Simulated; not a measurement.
Task: Species: neutral uranium. Configuration: [Rn] 5f3 6d1 7s2. Method: scalar-relativistic Kohn-Sham, exchange-only LDA, spin-polarised, spherical densities, point nucleus; open shells are filled with parallel spins first (spin-orbit coupling, left out, can overturn this in heavy ions); computed with a radial shooting solver on a logarithmic mesh with Libxc functionals. Some entries of the table are withheld. Estimate them.

| orbital | occ. | eigenvalue (hartree) | <r> (bohr) | <1/r> (bohr^-1) |
|---|---|---|---|---|
| 1s down | 1 | -4263.710 | 0.01364 | 123.0 |
| 1s up | 1 | -4263.710 | 0.01364 | 123.0 |
| 2s up | 1 | -797.1782 | 0.05730 | 28.96 |
| 2s down | 1 | -797.1775 | 0.05730 | 28.96 |
| 2p up | 3 | -662.0740 | 0.05341 | 24.15 |
| 2p down | 3 | -662.0733 | 0.05341 | 24.15 |
| 3s up | 1 | -201.2084 | 0.1479 | 10.67 |
| 3s down | 1 | -201.1990 | 0.1479 | 10.67 |
| 3p up | 3 | -163.7305 | 0.1522 | 9.315 |
| 3p down | 3 | -163.7208 | 0.1522 | 9.315 |
| 3d up | 5 | -131.2829 | 0.1384 | 8.645 |
| 3d down | 5 | -131.2751 | 0.1384 | 8.646 |
| 4s up | 1 | -51.19328 | 0.3203 | 4.656 |
| 4s down | 1 | -51.18591 | 0.3203 | 4.655 |
| 4p up | 3 | -38.95628 | 0.3452 | 4.090 |
| 4p down | 3 | -38.94944 | 0.3452 | 4.090 |
| 4d up | 5 | -26.67384 | 0.3583 | 3.695 |
| 4d down | 5 | -26.66632 | 0.3582 | 3.695 |
| 4f up | 7 | -13.64621 | 0.3548 | 3.352 |
| 4f down | 7 | -13.63571 | 0.3547 | 3.352 |
| 5s up | 1 | -11.36328 | 0.6670 | 2.100 |
| 5s down | 1 | -11.32680 | 0.6661 | 2.103 |
| 5p up | 3 | -7.57671 | 0.7520 | 1.808 |
| 5p down | 3 | -7.52922 | 0.7506 | 1.812 |
| 5d up | 5 | -3.60964 | 0.8850 | 1.496 |
| 5d down | 5 | -3.54955 | 0.8827 | 1.500 |
| 6s up | 1 | -1.75199 | 1.470 | 0.8973 |
| 6s down | 1 | -1.67689 | 1.472 | 0.8956 |
| 6p up | 3 | -0.84356 | 1.821 | 0.7105 |
| 6p down | 3 | -0.77464 | 1.831 | 0.7062 |
| 7s up | 1 | -0.14383 | (1) | (2) |
| 7s down | 1 | -0.11188 | (3) | (4) |
| 5f up | 3 | -0.11078 | 1.503 | 0.9053 |
| 6d up | 1 | -0.07405 | 3.261 | 0.3998 |
| 5f down | 0 | -0.04033 | 1.548 | 0.8951 |
| 6d down | 0 | -0.03108 | 3.762 | 0.3587 |

Result: 
(1) 7s up <r> (bohr): 4.027
(2) 7s up <1/r> (bohr^-1): 0.3115
(3) 7s down <r> (bohr): 4.297
(4) 7s down <1/r> (bohr^-1): 0.2919

Cost: the run behind this took 0.52 s on one thread (processor not recorded).
